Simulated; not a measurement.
All-electron atom: Sm2+ in [Xe] 4f6.

Method: scalar-relativistic Kohn-Sham, PBE, spin-polarised, spherical densities, finite nucleus; open shells are filled with parallel spins first (spin-orbit coupling, left out, can overturn this in heavy ions); Fermi nuclear charge, rms radius 5.0819 fm; computed with a radial shooting solver on a logarithmic mesh with Libxc functionals.

Energy parts (eV):
| part | energy |
|---|---|
| total | -283709.36 |
| kinetic | 303229.05 |
| electron-nucleus | -689880.01 |
| Hartree | 109342.77 |
| exchange-correlation | -6401.17 |

Orbitals (lengths in bohr, moments of r in powers of bohr; <r^-3> diverges for s and p1/2):
| orbital | occ. | eigenvalue (eV) | <r^-3> | <r> | <r^4> | <1/r> |
|---|---|---|---|---|---|---|
| 1s down | 1 | -46684.94 | - | 0.02274 | 1.317e-06 | 68.81 |
| 1s up | 1 | -46684.94 | - | 0.02274 | 1.317e-06 | 68.81 |
| 2s up | 1 | -7639.285 | - | 0.09701 | 0.0002121 | 15.93 |
| 2s down | 1 | -7639.261 | - | 0.09701 | 0.0002120 | 15.93 |
| 2p up | 3 | -6816.354 | 10160 | 0.08547 | 0.0001572 | 14.95 |
| 2p down | 3 | -6816.339 | 10160 | 0.08547 | 0.0001572 | 14.95 |
| 3s up | 1 | -1684.067 | - | 0.2550 | 0.008337 | 5.826 |
| 3s down | 1 | -1682.220 | - | 0.2548 | 0.008311 | 5.831 |
| 3p up | 3 | -1426.745 | 2100 | 0.2534 | 0.008724 | 5.492 |
| 3p down | 3 | -1424.908 | 2104 | 0.2532 | 0.008691 | 5.497 |
| 3d up | 5 | -1078.076 | 285.1 | 0.2311 | 0.007048 | 5.212 |
| 3d down | 5 | -1076.664 | 285.7 | 0.2308 | 0.007008 | 5.217 |
| 4s up | 1 | -346.5591 | - | 0.5794 | 0.2089 | 2.445 |
| 4s down | 1 | -341.8903 | - | 0.5792 | 0.2086 | 2.446 |
| 4p up | 3 | -262.0339 | 462.0 | 0.6136 | 0.2744 | 2.250 |
| 4p down | 3 | -257.3599 | 461.9 | 0.6134 | 0.2745 | 2.250 |
| 4d up | 5 | -143.4243 | 51.99 | 0.6711 | 0.4462 | 1.973 |
| 4d down | 5 | -138.7498 | 51.92 | 0.6716 | 0.4501 | 1.972 |
| 5s up | 1 | -57.5987 | - | 1.401 | 7.204 | 0.9446 |
| 5s down | 1 | -54.8550 | - | 1.423 | 7.714 | 0.9267 |
| 5p up | 3 | -37.2627 | 62.69 | 1.635 | 14.17 | 0.7976 |
| 5p down | 3 | -35.1984 | 58.43 | 1.671 | 15.56 | 0.7772 |
| 4f up | 6 | -17.0085 | 6.266 | 0.9746 | 4.837 | 1.377 |
| 4f down | 0 | -12.9724 | 5.868 | 1.054 | 8.328 | 1.322 |

The highest occupied level is 4f up at -17.008 eV. Summed over all electrons, <r^2> = 40.57 bohr^2, which gives a Langevin (diamagnetic) susceptibility term of -32.1 x 10^-6 cm^3/mol. For comparison, the ionisation energy in NIST's Atomic Spectra Database is 23.6 eV (semi-empirical). In exact Kohn-Sham theory the highest level is minus the ionisation energy, but local and semilocal functionals leave it too shallow, through self-interaction and a potential that decays too fast; potentials with the right tail come closer. The density falls to 0.001 e/bohr^3 at r = 3.52 bohr. The spin density at the nucleus is 0.82 e/bohr^3 (1s 0.01, 2s -0.54, 3s -10.89, 4s 0.31, 5s 11.93). Spin moment in Bohr magnetons: 6. The electron density at the nucleus is 5.568e+05 e/bohr^3 (large components only).

The run behind this needed 0.26 s of wall time on one thread (processor not recorded).
